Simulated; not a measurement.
Reactions of C₂H₇NSi, SMILES `C=CN[SiH3]`.

Program: an electronic-structure code. Geometries: PBE0-D4/def2-TZVP. ΔE: electronic, gas phase. CBS: MP2 limit from def2 TZ/QZ plus the TZ coupled-cluster correction, frozen cores. This one scheme is used for every species. Double bonds are as drawn, so ΔE can hold a change between cis and trans. DFT in def2-TZVPP. Elements past krypton have def2 core potentials. For Ge, Sb outer-core shells are correlated without core-valence functions, which leaves a few kJ/mol of doubt a bond. Scalar relativity is left out up to krypton. Each species was taken in one conformer, which may not be the lowest.

```tsv
reaction	B2PLYP (kJ/mol)	MP2/CBS(def2) (kJ/mol)	HF/CBS(def2) (kJ/mol)
`C=CN[SiH3]` + `C[Si](O)(O)F` → `O[Si](O)(F)[SiH3]` + `C=CNC`	142	154	151
`C=CN[SiH3]` + `OB(O)O` → `C=COB(O)O` + `N[SiH3]`	28	33	22
`C=CN[SiH3]` → `CN(C)[SiH]`	68	70	92
`C=CN[SiH3]` + `[BH2][Sb]([CH3])[CH3]` → `[CH3][Sb]([CH3])[SiH3]` + `BNC=C`	-134	-134	-120
`C=CN[SiH3]` + H–F → `C=CF` + `N[SiH3]`	30	48	18
`C=CN[SiH3]` + `F/[C]([AlH2])=C\[SiH3]` → `C=CN[SiH2][AlH2]` + `F/C=C/[SiH3]`	-37	-42	-11
`C=CN[SiH3]` + `[Cl][GeH]([Cl])[Cl]` → `C=CN[SiH2]Cl` + `[Cl][GeH2][Cl]`	-40	-43	-41
`C=CN[SiH3]` + `COC1=CC1` → `C=CN[SiH2]C` + `OC1=CC1`	-81	-91	-71
`C=CN[SiH3]` + `[NH2][SbH][SH]` → `C=CN[SiH2]S` + `[NH2][SbH2]`	-8	-4	-6
`C=CN[SiH3]` + `[AlH2][O][SiH2][AlH2]` → `[AlH2][O][SiH3]` + `C=CN[SiH2][AlH2]`	-56	-66	-29
```

Question: Give the CCSD(T)/CBS values in the same order. (An estimate is asked.)

Answer: the program gave: 144, 28, 63, -134, 38, -45, -43, -86, -7, -61 kJ/mol.

Largest T1 diagnostic: 0.016, for `C=CN[SiH2][AlH2]`.

Wall-clock times of runs on species here (2 to 14 atoms): PBE0-D4/def2-TZVPP single point (27 runs), 0.15 to 7 s each on 2 to 4 threads, plus one NVIDIA H100 GPU for one of the runs; PBE0-D4/def2-TZVP vibrational analysis (21 runs), 1.2 s to 6.4 min each on 2 to 4 threads, plus one NVIDIA H100 GPU for 2 of the runs. They ran on various AMD EPYC, Arm Neoverse and Intel Xeon processors (where recorded). Some hosts and some GPUs were shared, so the times are rough. The program was a development build.
